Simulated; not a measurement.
Reactions of H4O3SiTe (`O[Si](O)(O)[TeH]`).

Computed with an electronic-structure code on PBE0-D4/def2-TZVP structures; ΔE is electronic, products minus reactants. CCSD(T)/CBS is the MP2 limit (def2-TZVPP, def2-QZVPP) plus CCSD(T) − MP2 in def2-TZVPP, frozen cores. This one scheme is used for every species. Elements past krypton have def2 core potentials. For Ga, Ge, In, Se, Te outer-core shells are correlated without core-valence functions, which leaves a few kJ/mol of doubt a bond. Scalar relativity is left out up to krypton. Each species was taken in one conformer, which may not be the lowest. Close contacts that the SMILES don't draw, and that count in the energies: Ga···O 2.20 Å in `O[Si](O)(O)[O][GaH2]`.

| reaction | MP2/CBS(def2) (kJ/mol) |
| --- | --- |
| `O[Si](O)(O)[TeH]` + `[OH][GaH2]` → `O[Si](O)(O)[O][GaH2]` + H₂Te | -81 |
| `O[Si](O)(O)[TeH]` + `[CH3][In]([SH])[Cl]` → `O[Si](O)(S)[TeH]` + `[CH3][In]([OH])[Cl]` | 111 |
| `O[Si](O)(O)[TeH]` + `O[SiH2][S][GeH3]` → `O[SiH2]S[Si](O)(O)O` + `[GeH3][TeH]` | -36 |
| `O[Si](O)(O)[TeH]` + `[NH2][AlH][SiH3]` → `[NH2][AlH][SiH2][TeH]` + `O[SiH](O)O` | -17 |
| `O[Si](O)(O)[TeH]` + `C=C[Si](O)(O)S` → `O[Si](O)(S)[TeH]` + `C=C[Si](O)(O)O` | -3 |
| `O[Si](O)(O)[TeH]` + `N[SiH2][AlH2]` → `N[SiH2][AlH][TeH]` + `O[SiH](O)O` | -75 |
| `O[Si](O)(O)[TeH]` + propene → `C=CC[TeH]` + `O[SiH](O)O` | 88 |
| `O[Si](O)(O)[TeH]` + `N[SiH2]CF` → `N[SiH2]C(F)[TeH]` + `O[SiH](O)O` | 76 |
| `O[Si](O)(O)[TeH]` + BH₃ → `B[TeH]` + `O[SiH](O)O` | -26 |
| `O[Si](O)(O)[TeH]` + `C#CC[SeH]` → `C#CC[TeH]` + `O[Si](O)(O)[SeH]` | -26 |

Problem. Give the CCSD(T)/CBS values in the same order. (An estimate is asked.)

Solution. The calculation gave: -90, 113, -37, -15, -3, -75, 87, 74, -31, -26 kJ/mol.

Largest T1 diagnostic: 0.015, for `B[TeH]`.

Wall-clock times of runs on species here (3 to 13 atoms): PBE0-D4/def2-TZVPP single point (26 runs), 0.25 to 14 s each on 2 to 4 threads, plus one NVIDIA H100 GPU for 3 of the runs; PBE0-D4/def2-TZVP vibrational analysis (19 runs), 1.5 s to 3.7 min each on 2 to 4 threads, plus one NVIDIA H100 GPU for one of the runs. They ran on various AMD EPYC, Arm Neoverse and Intel Xeon processors (where recorded). Some hosts and some GPUs were shared, and the program was a development build.
